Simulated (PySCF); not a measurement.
hexanethiol (C6H14S), singlet, geometry from GFN2-xTB; CCSD/STO-3G (PySCF).

This input is right and runs as meant.

The PySCF input:
```python
from pyscf import gto, scf, cc

mol = gto.M(
    atom='''
C    -4.272314    0.311466   -0.499716
C    -2.873334    0.823351   -0.819561
C    -1.795263    0.006092   -0.111704
C    -0.390470    0.513356   -0.427563
C     0.682060   -0.308644    0.283699
C     2.076109    0.202959   -0.036218
S     3.323415   -0.819507    0.843335
H    -4.380379   -0.724420   -0.813807
H    -5.024544    0.906013   -1.012766
H    -4.462781    0.365411    0.569959
H    -2.708638    0.779612   -1.898678
H    -2.791030    1.869317   -0.515074
H    -1.877816   -1.039823   -0.416062
H    -1.960195    0.049703    0.967316
H    -0.223702    0.469372   -1.506734
H    -0.306121    1.559437   -0.122673
H     0.606250   -1.355145   -0.020307
H     0.523834   -0.265124    1.363699
H     2.199907    1.234400    0.294847
H     2.283228    0.132408   -1.104359
H     4.386625   -0.160530    0.387649
''',
    basis='sto-3g',
    charge=0,
    spin=0,
    verbose=4,
)

mf = scf.RHF(mol)
mf.kernel()

mycc = cc.CCSD(mf)
mycc.kernel()
print('E(CCSD) = %.10f' % mycc.e_tot)
```

It converges to -626.23976 Eh.

Edit:
```diff
 mf = scf.RHF(mol)
-mf.kernel()
+mf.kernel
+print('E =', mf.e_tot)
```

Problem. What does the program do after this edit?

Solution. mf.kernel was named but not called. The script prints E = 0, as no SCF has run by then; the correlated step runs the SCF itself and ends at -626.23976 Eh, so the printed SCF energy alone is wrong.

Edit:
```diff
     atom='''
-C    -4.272314    0.311466   -0.499716
-C    -2.873334    0.823351   -0.819561
-C    -1.795263    0.006092   -0.111704
-C    -0.390470    0.513356   -0.427563
-C     0.682060   -0.308644    0.283699
-C     2.076109    0.202959   -0.036218
-S     3.323415   -0.819507    0.843335
-H    -4.380379   -0.724420   -0.813807
-H    -5.024544    0.906013   -1.012766
-H    -4.462781    0.365411    0.569959
-H    -2.708638    0.779612   -1.898678
-H    -2.791030    1.869317   -0.515074
-H    -1.877816   -1.039823   -0.416062
-H    -1.960195    0.049703    0.967316
-H    -0.223702    0.469372   -1.506734
-H    -0.306121    1.559437   -0.122673
-H     0.606250   -1.355145   -0.020307
-H     0.523834   -0.265124    1.363699
-H     2.199907    1.234400    0.294847
-H     2.283228    0.132408   -1.104359
-H     4.386625   -0.160530    0.387649
+C    -4.27231411    0.31146578   -0.49971612
+C    -2.87333417    0.82335084   -0.81956104
+C    -1.79526299    0.00609202   -0.11170355
+C    -0.39047006    0.51335646   -0.42756318
+C     0.68205977   -0.30864411    0.28369885
+C     2.07610922    0.20295892   -0.03621755
+S     3.32341482   -0.81950689    0.84333532
+H    -4.38037944   -0.72442039   -0.81380716
+H    -5.02454415    0.90601275   -1.01276596
+H    -4.46278088    0.36541094    0.56995850
+H    -2.70863832    0.77961234   -1.89867809
+H    -2.79103017    1.86931681   -0.51507351
+H    -1.87781643   -1.03982318   -0.41606167
+H    -1.96019477    0.04970257    0.96731599
+H    -0.22370169    0.46937227   -1.50673448
+H    -0.30612076    1.55943677   -0.12267275
+H     0.60624953   -1.35514463   -0.02030705
+H     2.19990703    1.23440026    0.29484733
+H     2.28322793    0.13240834   -1.10435871
+H     4.38662521   -0.16053018    0.38764877
 ''',
```

Problem. What does the program do after this edit?

Solution. The line of atom 18 (H) was lost. The program stops before any SCF cycle: `RuntimeError: Electron number 65 and spin 0 are not consistent`.

Edit:
```diff
     atom='''
-C    -4.272314    0.311466   -0.499716
-C    -2.873334    0.823351   -0.819561
-C    -1.795263    0.006092   -0.111704
-C    -0.390470    0.513356   -0.427563
-C     0.682060   -0.308644    0.283699
-C     2.076109    0.202959   -0.036218
-S     3.323415   -0.819507    0.843335
-H    -4.380379   -0.724420   -0.813807
-H    -5.024544    0.906013   -1.012766
-H    -4.462781    0.365411    0.569959
-H    -2.708638    0.779612   -1.898678
-H    -2.791030    1.869317   -0.515074
-H    -1.877816   -1.039823   -0.416062
-H    -1.960195    0.049703    0.967316
-H    -0.223702    0.469372   -1.506734
-H    -0.306121    1.559437   -0.122673
-H     0.606250   -1.355145   -0.020307
-H     0.523834   -0.265124    1.363699
-H     2.199907    1.234400    0.294847
-H     2.283228    0.132408   -1.104359
-H     4.386625   -0.160530    0.387649
+C    -4.27231411    0.31146578   -0.49971612
+C    -2.87333417    0.82335084   -0.81956104
+C    -1.79526299    0.00609202   -0.11170355
+C    -0.39047006    0.51335646
+C     0.68205977   -0.30864411    0.28369885
+C     2.07610922    0.20295892   -0.03621755
+S     3.32341482   -0.81950689    0.84333532
+H    -4.38037944   -0.72442039   -0.81380716
+H    -5.02454415    0.90601275   -1.01276596
+H    -4.46278088    0.36541094    0.56995850
+H    -2.70863832    0.77961234   -1.89867809
+H    -2.79103017    1.86931681   -0.51507351
+H    -1.87781643   -1.03982318   -0.41606167
+H    -1.96019477    0.04970257    0.96731599
+H    -0.22370169    0.46937227   -1.50673448
+H    -0.30612076    1.55943677   -0.12267275
+H     0.60624953   -1.35514463   -0.02030705
+H     0.52383376   -0.26512387    1.36369914
+H     2.19990703    1.23440026    0.29484733
+H     2.28322793    0.13240834   -1.10435871
+H     4.38662521   -0.16053018    0.38764877
 ''',
```

Problem. What happens when this is run?

Solution. The z coordinate of atom 4 was lost. The program stops before any SCF cycle: `ValueError: Coordinates error in C    -0.39047006    0.51335646`.

Edit:
```diff
 mf = scf.RHF(mol)
-mf.kernel()
```

Problem. What happens when this is run?

Solution. The SCF wasn't run ahead of the correlated step. The program accepts it and gives the same energy as the correct input, -626.23976 Eh, so here the slip does no harm.
